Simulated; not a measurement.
Ionisation ladder of radium, from Ra I to Ra X. Each ion is in the ground configuration listed by NIST, and IE = E(next ion) - E(this ion). All-electron calculation, Dirac Kohn-Sham, LDA (Slater exchange, Perdew-Wang correlation), spin-unpolarised, spherical densities, finite nucleus; open shells are shared between the two j in proportion to 2j + 1; Fermi nuclear charge, rms radius 5.7211 fm. Program: a radial shooting solver on a logarithmic mesh with Libxc functionals.

| species | configuration | E (hartree) | IE, Delta-SCF (eV) | <r> HOMO (bohr) | IE, NIST (eV) | kind | error (eV) |
|---|---|---|---|---|---|---|---|
| Ra I | [Rn] 7s2 | -25025.8812 | 5.632 | 4.69 | 5.278 | exp. | +0.353 |
| Ra II | [Rn] 7s1 | -25025.6742 | 10.329 | 4.26 | 10.147 | exp. | +0.182 |
| Ra III | [Rn] | -25025.2946 | 34.413 | 2.13 | 31 | theory | +3.413 |
| Ra IV | [Hg] 6p5 | -25024.0300 | 45.131 | 2.06 | 41 | theory | +4.131 |
| Ra V | [Hg] 6p4 | -25022.3715 | 56.351 | 1.99 | 53 | theory | +3.451 |
| Ra VI | [Hg] 6p3 | -25020.3006 | 68.008 | 1.93 | 64 | theory | +4.008 |
| Ra VII | [Hg] 6p2 | -25017.8013 | 80.041 | 1.88 | 82 | theory | -1.959 |
| Ra VIII | [Hg] 6p1 | -25014.8599 | 92.375 | 1.83 | 97 | theory | -4.625 |
| Ra IX | [Hg] | -25011.4652 | 128.79 | 1.53 | 124 | theory | +4.8 |
| Ra X | [Xe] 4f14 5d10 6s1 | -25006.7323 | 143.49 | 1.50 | 140 | theory | +3.5 |

Reference values: NIST Atomic Spectra Database (exp. = measured, semi-emp. = semi-empirical, theory = theoretical value adopted there). Errors are taken from the NIST values before rounding. The ionisation energy per charge of the ion left behind rises most, in proportion, at Ra III ([Rn]), from 5.164 to 11.471 eV. Spin polarisation and multiplet splitting are left out, so open shells lie too high by an amount that depends on their filling. Sharing an open shell by 2j + 1 raises it above the true ground level by a part of the spin-orbit splitting, which enters the differences from NIST.

Beside tabulated values, note that spin-unpolarised runs miss the spin-polarisation part of the exchange energy of open shells.

Run times: 11 timed runs behind this took 0.17 to 4.2 s of wall time each (median 0.18 s), on one thread (processor not recorded).
